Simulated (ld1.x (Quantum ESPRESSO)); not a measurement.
LDA (PZ) PAW dataset for rubidium, fully relativistic all-electron reference.

The input file (ld1.x (Quantum ESPRESSO) 7.5):

```
&input
   title='Rb', zed=37., rel=2, dft='PZ', iswitch=3,
   config='[Kr] 4d-2 5s0.75 5p0.25', rel_dist='average',
   nld=5, rlderiv=3.40, eminld=-4.0, emaxld=5.0, deld=0.02
 /
 &inputp
   pseudotype=3, lpaw=.true., tm=.true., lloc=-2, rcloc=2.60,
   nlcc=.true., new_core_ps=.true., rcore=1.75,
   which_augfun='PSQ', rmatch_augfun_nc=.true.,
   file_pseudopw='Rb.UPF', file_wfcaegen='ae.wfc', file_wfcncgen='nc.wfc', file_beta='beta', file_chi='chi', file_wfcusgen='us.wfc'
 /
6
4S  1  0   2.00   0.00  2.15  2.90  0.0
5S  2  0   0.75   0.00  2.15  2.90  0.0
4P  2  1   6.00   0.00  2.35  2.55  0.0
5P  3  1   0.25   0.00  2.35  2.55  0.0
4D  3  2  -2.00   0.15  3.00  3.15  0.0
4D  3  2  -2.00   1.70  3.00  3.15  0.0
 &test
   configts(1)='4s2 4p6 5s0.75 5p0.25'
 /
```

Command:

```bash
ld1.x < Rb.in > Rb.out
```

The program printed (shortened: banner, matrices, multipoles, cross overlaps and the repeated all-electron block are left out):

```
Program LD1 v.7.5
     --------------------------- All-electron run ----------------------------

     Rb
     dirac relativistic calculation

     atomic number is 37.00
     dft =PZ   lsd =0 sic =0 latt =0  beta=0.20 tr2=1.0E-14
     Exchange-correlation= PZ
                           (   1   1   0   0   0   0   0)
     mesh =1219 r(mesh) = 100.89517 a.u. xmin = -7.00 dx = 0.01250
     1 Ry =  13.60569312 eV, c = 137.03599908

     n l j   nl                  e(Ry)          e(Ha)          e(eV)
     Spin orbit split results
     1 0 0.5 1S 1( 2.00)     -1102.8254      -551.4127    -15004.7044
     2 0 0.5 2S 1( 2.00)      -147.3499       -73.6749     -2004.7974
     2 1 0.5 2P 1( 2.00)      -133.7628       -66.8814     -1819.9354
     2 1 1.5 2P 1( 4.00)      -129.3037       -64.6518     -1759.2659
     3 0 0.5 3S 1( 2.00)       -21.8469       -10.9234      -297.2419
     3 1 0.5 3P 1( 2.00)       -16.9779        -8.4890      -230.9964
     3 1 1.5 3P 1( 4.00)       -16.3064        -8.1532      -221.8599
     4 0 0.5 4S 1( 2.00)        -2.3765        -1.1882       -32.3338
     4 1 0.5 4P 1( 2.00)        -1.2502        -0.6251       -17.0096
     4 1 1.5 4P 1( 4.00)        -1.1841        -0.5921       -16.1110
     3 2 1.5 3D 1( 4.00)        -7.7517        -3.8758      -105.4672
     3 2 2.5 3D 1( 6.00)        -7.6376        -3.8188      -103.9151
     5 0 0.5 5S 1( 0.75)        -0.1879        -0.0939        -2.5565
     5 1 0.5 5P 1( 0.08)        -0.0727        -0.0363        -0.9887
     5 1 1.5 5P 1( 0.17)        -0.0702        -0.0351        -0.9547
     Averaged results
     1 0     1S 1( 2.00)     -1102.8254      -551.4127    -15004.7044
     2 0     2S 1( 2.00)      -147.3499       -73.6749     -2004.7974
     2 1     2P 1( 6.00)      -130.7900       -65.3950     -1779.4890
     3 0     3S 1( 2.00)       -21.8469       -10.9234      -297.2419
     3 1     3P 1( 6.00)       -16.5302        -8.2651      -224.9054
     4 0     4S 1( 2.00)        -2.3765        -1.1882       -32.3338
     4 1     4P 1( 6.00)        -1.2062        -0.6031       -16.4105
     3 2     3D 1(10.00)        -7.6832        -3.8416      -104.5359
     5 0     5S 1( 0.75)        -0.1879        -0.0939        -2.5565
     5 1     5P 1( 0.25)        -0.0710        -0.0355        -0.9661

     final scf error:  6.1E-15 reached in  29 iterations

     Etot =   -5955.770959 Ry,   -2977.885479 Ha,  -81032.391979 eV

     Ekin =    6123.457100 Ry,    3061.728550 Ha,   83313.878161 eV
     Encl =  -14386.889494 Ry,   -7193.444747 Ha, -195743.603446 eV
     Eh   =    2502.024445 Ry,    1251.012222 Ha,   34041.776782 eV
     Exc  =    -194.363010 Ry,     -97.181505 Ha,   -2644.443475 eV

     normalization and overlap integrals

     s(1S/1S) =  1.000000  <r> =   0.0403  <r2> =    0.0022  r(max) =   0.0264
     s(2S/2S) =  1.000000  <r> =   0.1778  <r2> =    0.0373  r(max) =   0.1498
     s(2P/2P) =  1.000000  <r> =   0.1524  <r2> =    0.0285  r(max) =   0.1181
     s(2P/2P) =  1.000000  <r> =   0.1565  <r2> =    0.0299  r(max) =   0.1211
     s(3S/3S) =  1.000000  <r> =   0.5115  <r2> =    0.3008  r(max) =   0.4500
     s(3P/3P) =  1.000000  <r> =   0.5123  <r2> =    0.3071  r(max) =   0.4389
     s(3P/3P) =  1.000000  <r> =   0.5229  <r2> =    0.3198  r(max) =   0.4500
     s(4S/4S) =  1.000000  <r> =   1.4529  <r2> =    2.4118  r(max) =   1.2543
     s(4P/4P) =  1.000000  <r> =   1.6997  <r2> =    3.3615  r(max) =   1.4037
     s(4P/4P) =  1.000000  <r> =   1.7399  <r2> =    3.5244  r(max) =   1.4392
     s(3D/3D) =  1.000000  <r> =   0.5235  <r2> =    0.3361  r(max) =   0.3922
     s(3D/3D) =  1.000000  <r> =   0.5273  <r2> =    0.3409  r(max) =   0.3922
     s(5S/5S) =  1.000000  <r> =   5.0923  <r2> =   29.8654  r(max) =   4.2168
     s(5P/5P) =  1.000000  <r> =   7.3178  <r2> =   61.8749  r(max) =   6.0592
     s(5P/5P) =  1.000000  <r> =   7.4499  <r2> =   64.0664  r(max) =   6.1354

     ------------------------ End of All-electron run ------------------------

     --------------------- Generating PAW atomic setup --------------------

      Generating local potential from pseudized AE potential:
      Matching radius rcloc =   2.6000
      Enforcing V''(0)=0 (lloc=-2)

      Local pseudo, rcloc= 2.622 Estimated cut-off energy=     4.61 Ry

      Computing core charge for nlcc:

       r > 1.76 : true rho core
      Core charge pseudized with two Bessel functions
      Integrated core pseudo-charge :   0.75

     Fully relativistic calculation: |psi|^2

     Wfc 4S LC norm =  0.99984215 SC norm =  0.00015782 missing  0.00000003
     Speed at rcutus      0.247 a.u.,  v/c =  0.001800,  (v/c)^2 = -0.00000324

     Wfc 5S LC norm =  0.99998664 SC norm =  0.00001221 missing  0.00000115
     Speed at rcutus      0.293 a.u.,  v/c =  0.002139,  (v/c)^2 =  0.00000458

     Wfc 4P LC norm =  0.99988281 SC norm =  0.00011713 missing  0.00000006
     Speed at rcutus      0.185 a.u.,  v/c =  0.001354,  (v/c)^2 = -0.00000183

     Wfc 4P LC norm =  0.99988765 SC norm =  0.00011210 missing  0.00000025
     Speed at rcutus      0.153 a.u.,  v/c =  0.001114,  (v/c)^2 = -0.00000124

     Wfc 5P LC norm =  0.99999389 SC norm =  0.00000558 missing  0.00000053
     Speed at rcutus      0.085 a.u.,  v/c =  0.000617,  (v/c)^2 =  0.00000038

     Wfc 5P LC norm =  0.99999407 SC norm =  0.00000456 missing  0.00000137
     Speed at rcutus      0.071 a.u.,  v/c =  0.000521,  (v/c)^2 =  0.00000027
      Wfc-us  4S rcutus= 2.898  Estimated cut-off energy=     6.77 Ry
      Wfc-us  5S rcutus= 2.898  Estimated cut-off energy=    13.94 Ry
      Wfc-us  4P rcutus= 2.558  Estimated cut-off energy=    12.75 Ry
      Wfc-us  4P rcutus= 2.558  Estimated cut-off energy=    12.70 Ry
      Wfc-us  5P rcutus= 2.558  Estimated cut-off energy=    23.06 Ry
      Wfc-us  5P rcutus= 2.558  Estimated cut-off energy=    22.63 Ry
      Wfc-us  4D rcutus= 3.124  Estimated cut-off energy=    11.62 Ry
      Wfc-us  4D rcutus= 3.124  Estimated cut-off energy=    11.60 Ry
      Wfc-us  4D rcutus= 3.124  Estimated cut-off energy=    21.83 Ry
      Wfc-us  4D rcutus= 3.124  Estimated cut-off energy=    21.79 Ry

     Required augmentation: PSQ   radius:    3.150000

     Q pseudized with Bessel functions
     Expected ecutrho=      80.4581 due to l1=  1   l2=  2

     Estimated PAW energy = -232.843552 Ryd

     ------------------- End of pseudopotential generation -------------------

     Computing logarithmic derivative in   3.38838
     Computing logarithmic derivative in   3.38838
     Computing the partial wave expansion
     R is outside the sphere for l=    0 j= 0.50
     R is outside the sphere for l=    0 j= 0.50
     R is outside the sphere for l=    1 j= 0.50
     R is outside the sphere for l=    1 j= 0.50
     R is outside the sphere for l=    1 j= 1.50
     R is outside the sphere for l=    1 j= 1.50
     R is outside the sphere for l=    2 j= 1.50
     R is outside the sphere for l=    2 j= 1.50
     R is outside the sphere for l=    2 j= 2.50
     R is outside the sphere for l=    2 j= 2.50

     ---------------------- Testing the pseudopotential ----------------------

     Rb
     dirac relativistic calculation

     atomic number is 37.00   valence charge is  9.00
     dft = SLA  PZ   NOGX NOGC   lsd =0 sic =0 latt =0  beta=0.20 tr2=1.0E-14
     mesh =1219 r(mesh) = 100.89517 xmin = -7.00 dx = 0.01250

     n l  j  nl             e AE (Ry)       e PS (Ry)    De AE-PS (Ry)
     1 0 0.5 4S   1( 2.00)       -2.37649       -2.37649        0.00000
     2 1 0.5 4P   1( 2.00)       -1.25018       -1.25018        0.00000
     2 1 1.5 4P   1( 4.00)       -1.18414       -1.18414        0.00000
     2 0 0.5 5S   1( 0.75)       -0.18790       -0.18790        0.00000
     3 1 0.5 5P   1( 0.08)       -0.07267       -0.07267       -0.00000
     3 1 1.5 5P   1( 0.17)       -0.07017       -0.07017        0.00000

     eps = 9.2E-16  iter =  3

     Etot =   -5955.770959 Ry,   -2977.885479 Ha,  -81032.391979 eV
     Etotps =  -232.843552 Ry,    -116.421776 Ha,   -3167.997915 eV

     Ekin =      77.194828 Ry,      38.597414 Ha,    1050.289142 eV
     Encl =    -154.128391 Ry,     -77.064196 Ha,   -2097.023593 eV
     Ehrt =      38.453023 Ry,      19.226511 Ha,     523.180029 eV
     Ecxc =    -194.363012 Ry,     -97.181506 Ha,   -2644.443493 eV
     (Ecc =      -0.530776 Ry,      -0.265388 Ha,      -7.221577 eV)

     ---------------------- End of pseudopotential test ----------------------
```

Generation and configuration tests took about 2 s on one core of a shared server CPU.

Transferability test of the new file with ld1.x, input:

```
&input
   title='Rb', zed=37., rel=2, dft='PZ', iswitch=2,
   config='[Kr] 4d-2 5s0.75 5p0.25', rel_dist='average'
 /
 &test
   file_pseudo='Rb.UPF', nconf=7,
   configts(1)='4s2 4p6 5s0.75 5p0.25',
   configts(2)='4s2 4p6 5s1 5p0',
   configts(3)='4s2 4p6 5s0 5p0',
   configts(4)='4s2 4p6 5s0.5 5p0',
   configts(5)='4s1 4p6 5s1 5p0',
   configts(6)='4s2 4p5 5s1 5p0',
   configts(7)='4s2 4p6 5s0 5p1'
 /
```

```bash
ld1.x < Rb.test.in > Rb.test.out
```

Pseudopotential blocks of its output, shortened (energy terms left out; the distinct warnings before each block abridged to one line each):

```
     ---------------------- Testing the pseudopotential ----------------------

     n l  j  nl             e AE (Ry)       e PS (Ry)    De AE-PS (Ry)
     1 0 0.5 4S   1( 2.00)       -2.37649       -2.37649        0.00000
     2 1 0.5 4P   1( 2.00)       -1.25018       -1.25018        0.00000
     2 1 1.5 4P   1( 4.00)       -1.18414       -1.18414        0.00000
     2 0 0.5 5S   1( 0.75)       -0.18790       -0.18790        0.00000
     3 1 0.5 5P   1( 0.08)       -0.07267       -0.07267       -0.00000
     3 1 1.5 5P   1( 0.17)       -0.07017       -0.07017        0.00000

     eps = 9.2E-16  iter =  3

     Etot =   -5955.770959 Ry,   -2977.885479 Ha,  -81032.391979 eV
     Etotps =  -232.843552 Ry,    -116.421776 Ha,   -3167.997915 eV

     ---------------------- End of pseudopotential test ----------------------

          ---------------------- Testing the pseudopotential ----------------------

     n l  j  nl             e AE (Ry)       e PS (Ry)    De AE-PS (Ry)
     1 0 0.5 4S   1( 2.00)       -2.34854       -2.34856        0.00002
     2 1 0.5 4P   1( 2.00)       -1.22272       -1.22274        0.00002
     2 1 1.5 4P   1( 4.00)       -1.15677       -1.15679        0.00001
     2 0 0.5 5S   1( 1.00)       -0.17385       -0.17385        0.00000
     3 1 0.5 5P   1( 0.00)       -0.05939       -0.05939       -0.00000
     3 1 1.5 5P   1( 0.00)       -0.05687       -0.05687        0.00000

     eps = 8.5E-15  iter =  8

     Etot =   -5955.800040 Ry,   -2977.900020 Ha,  -81032.787644 eV
     Etotps =  -232.872632 Ry,    -116.436316 Ha,   -3168.393567 eV
     dEtot_ae =      -0.029081 Ry
     dEtot_ps =      -0.029080 Ry,   Delta E=      -0.000001 Ry

     ---------------------- End of pseudopotential test ----------------------

          ---------------------- Testing the pseudopotential ----------------------

     n l  j  nl             e AE (Ry)       e PS (Ry)    De AE-PS (Ry)
     1 0 0.5 4S   1( 2.00)       -2.77614       -2.77616        0.00002
     2 1 0.5 4P   1( 2.00)       -1.64662       -1.64663        0.00001
     2 1 1.5 4P   1( 4.00)       -1.57993       -1.57994        0.00001
     2 0 0.5 5S   1( 0.00)       -0.44246       -0.44248        0.00002
     3 1 0.5 5P   1( 0.00)       -0.26146       -0.26146        0.00000
     3 1 1.5 5P   1( 0.00)       -0.25534       -0.25535        0.00000

     eps = 1.8E-15  iter =  7

     Etot =   -5955.485686 Ry,   -2977.742843 Ha,  -81028.510644 eV
     Etotps =  -232.558275 Ry,    -116.279138 Ha,   -3164.116525 eV
     dEtot_ae =       0.285273 Ry
     dEtot_ps =       0.285277 Ry,   Delta E=      -0.000004 Ry

     ---------------------- End of pseudopotential test ----------------------

          ---------------------- Testing the pseudopotential ----------------------

     n l  j  nl             e AE (Ry)       e PS (Ry)    De AE-PS (Ry)
     1 0 0.5 4S   1( 2.00)       -2.54863       -2.54862       -0.00001
     2 1 0.5 4P   1( 2.00)       -1.42148       -1.42148       -0.00001
     2 1 1.5 4P   1( 4.00)       -1.35527       -1.35526       -0.00001
     2 0 0.5 5S   1( 0.50)       -0.31541       -0.31541       -0.00000
     3 1 0.5 5P   1( 0.00)       -0.17331       -0.17331       -0.00000
     3 1 1.5 5P   1( 0.00)       -0.16932       -0.16932       -0.00000

     eps = 1.9E-15  iter =  9

     Etot =   -5955.678105 Ry,   -2977.839052 Ha,  -81031.128635 eV
     Etotps =  -232.750695 Ry,    -116.375348 Ha,   -3166.734533 eV
     dEtot_ae =       0.092854 Ry
     dEtot_ps =       0.092857 Ry,   Delta E=      -0.000003 Ry

     ---------------------- End of pseudopotential test ----------------------

          Warning: n=1, l=0 expected 0 nodes, found 1
     Warning: n=2, l=1 expected 0 nodes, found 1
     ---------------------- Testing the pseudopotential ----------------------

     n l  j  nl             e AE (Ry)       e PS (Ry)    De AE-PS (Ry)
     1 0 0.5 4S   1( 1.00)       -3.23297       -3.23150       -0.00147
     2 1 0.5 4P   1( 2.00)       -2.05861       -2.05728       -0.00132
     2 1 1.5 4P   1( 4.00)       -1.98477       -1.98349       -0.00128
     2 0 0.5 5S   1( 1.00)       -0.61512       -0.61553        0.00041
     3 1 0.5 5P   1( 0.00)       -0.40642       -0.40659        0.00017
     3 1 1.5 5P   1( 0.00)       -0.39841       -0.39850        0.00009

     eps = 2.2E-15  iter = 38

     Etot =   -5953.019716 Ry,   -2976.509858 Ha,  -80994.959404 eV
     Etotps =  -230.092507 Ry,    -115.046253 Ha,   -3130.568039 eV
     dEtot_ae =       2.751243 Ry
     dEtot_ps =       2.751045 Ry,   Delta E=       0.000198 Ry

     ---------------------- End of pseudopotential test ----------------------

          ---------------------- Testing the pseudopotential ----------------------

     n l  j  nl             e AE (Ry)       e PS (Ry)    De AE-PS (Ry)
     1 0 0.5 4S   1( 2.00)       -3.17884       -3.17823       -0.00061
     2 1 0.5 4P   1( 1.67)       -2.01368       -2.01314       -0.00055
     2 1 1.5 4P   1( 3.33)       -1.94131       -1.94078       -0.00053
     2 0 0.5 5S   1( 1.00)       -0.60967       -0.60980        0.00013
     3 1 0.5 5P   1( 0.00)       -0.40365       -0.40380        0.00014
     3 1 1.5 5P   1( 0.00)       -0.39577       -0.39587        0.00009

     eps = 7.8E-15  iter = 19

     Etot =   -5954.238246 Ry,   -2977.119123 Ha,  -81011.538351 eV
     Etotps =  -231.310915 Ry,    -115.655458 Ha,   -3147.145327 eV
     dEtot_ae =       1.532713 Ry
     dEtot_ps =       1.532637 Ry,   Delta E=       0.000076 Ry

     ---------------------- End of pseudopotential test ----------------------

          ---------------------- Testing the pseudopotential ----------------------

     n l  j  nl             e AE (Ry)       e PS (Ry)    De AE-PS (Ry)
     1 0 0.5 4S   1( 2.00)       -2.45633       -2.45630       -0.00004
     2 1 0.5 4P   1( 2.00)       -1.32838       -1.32836       -0.00002
     2 1 1.5 4P   1( 4.00)       -1.26201       -1.26199       -0.00002
     2 0 0.5 5S   1( 0.00)       -0.22394       -0.22394        0.00000
     3 1 0.5 5P   1( 0.33)       -0.10256       -0.10256       -0.00000
     3 1 1.5 5P   1( 0.67)       -0.09982       -0.09982       -0.00000

     eps = 6.0E-15  iter =  8

     Etot =   -5955.680990 Ry,   -2977.840495 Ha,  -81031.167887 eV
     Etotps =  -232.753581 Ry,    -116.376791 Ha,   -3166.773799 eV
     dEtot_ae =       0.089969 Ry
     dEtot_ps =       0.089971 Ry,   Delta E=      -0.000002 Ry

     ---------------------- End of pseudopotential test ----------------------
```
